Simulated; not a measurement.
Th I, 90 electrons, occupied as [Rn] 6d(up 1.5, down 0.5) 7s2 (fractional occupations, a model configuration).

Method: scalar-relativistic Kohn-Sham, PBE, spin-polarised, spherical densities, finite nucleus; Fermi nuclear charge, rms radius 5.7848 fm; computed with a radial shooting solver on a logarithmic mesh with Libxc functionals.

Energy parts (hartree):
part                       energy
total                 -26433.4686
kinetic                30776.9509
electron-nucleus      -66630.4839
Hartree                 9873.3242
exchange-correlation    -453.2596

Orbitals (lengths in bohr, moments of r in powers of bohr):
orbital  occ.  eigenvalue (hartree)   <1/r>
1s down     1             -4039.120   117.9
1s up       1             -4039.120   117.9
2s up       1             -749.0901   27.78
2s down     1             -749.0896   27.78
2p up       3             -627.3423   23.49
2p down     3             -627.3419   23.49
3s up       1             -187.7606   10.26
3s down     1             -187.7604   10.26
3p up       3             -153.7451   9.045
3p down     3             -153.7449   9.045
3d up       5             -123.1206   8.413
3d down     5             -123.1202   8.413
4s up       1             -47.20616   4.469
4s down     1             -47.20575   4.469
4p up       3             -36.07736   3.953
4p down     3             -36.07698   3.953
4d up       5             -24.50078   3.570
4d down     5             -24.50032   3.570
4f up       7             -12.10688   3.221
4f down     7             -12.10637   3.221
5s up       1             -10.39570   1.994
5s down     1             -10.39418   1.994
5p up       3              -7.00415   1.725
5p down     3              -7.00277   1.724
5d up       5              -3.34096   1.420
5d down     5              -3.33975   1.420
6s up       1              -1.68599  0.8548
6s down     1              -1.67953  0.8573
6p up       3              -0.86291  0.6861
6p down     3              -0.85066  0.6895
7s up       1              -0.16803  0.3112
7s down     1              -0.15446  0.3054
6d up     1.5              -0.12118  0.4130
6d down   0.5              -0.10430  0.4087

The highest occupied level is 6d down at -2.838 eV. Summed over all electrons, <r^2> = 110.2 bohr^2, which gives a Langevin (diamagnetic) susceptibility term of -87.2 x 10^-6 cm^3/mol. The density falls to 0.001 e/bohr^3 at r = 5.46 bohr. The spin density at the nucleus is -0.694 e/bohr^3 (1s 0.015, 2s -0.271, 3s -0.005, 4s 0.228, 5s -0.048, 6s -7.844, 7s 7.232). The electron density at the nucleus is 5.728e+06 e/bohr^3 (large components only).

The run behind this took 0.32 s (wall time) on one thread (processor not recorded).
